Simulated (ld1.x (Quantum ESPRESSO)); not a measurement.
**Pseudopotential generation for caesium: ultrasoft, LDA (PZ), scalar-relativistic.**

```
Element                 : Cs (Z = 55)
Generator               : ld1.x (Quantum ESPRESSO) 7.5
Type                    : ultrasoft
Functional              : LDA (PZ)
Relativity              : scalar-relativistic
Frozen core             : [Xe]
Valence charge          : 1
Reference configuration : 5d0 6s1 6p0
Partial waves           : 6s (bound): rcut 3.90, rcutus 4.40 bohr; 6s channel at 1.5 Ry: rcut 3.90, rcutus 4.40 bohr; 6p (bound, empty): rcut 2.75, rcutus 3.55 bohr; 6p channel at 0.75 Ry: rcut 2.75, rcutus 3.55 bohr; 5d (bound, empty): rcut 3.30, rcutus 4.35 bohr; 5d channel at 0.3 Ry: rcut 3.30, rcutus 4.35 bohr
Local potential         : all-electron potential smoothed inside 4.15 bohr (lloc = -2)
Core correction         : none
Augmentation charge     : built from norm-conserving waves at rcut, not smoothed further
```

(1) Is a potential produced?

Results:

(1) No. ld1.x (Quantum ESPRESSO) 7.5 stopped with "run_pseudo: Errors in PS-KS equation": the pseudo-atom solver did not find the valence states with the expected number of nodes, which is the usual sign of a ghost state. Before that it printed "Warning: n=1, l=0 expected 0 nodes, found 1".

Cost: the run behind this lasted 0.57 s of wall time on one thread (processor not recorded).
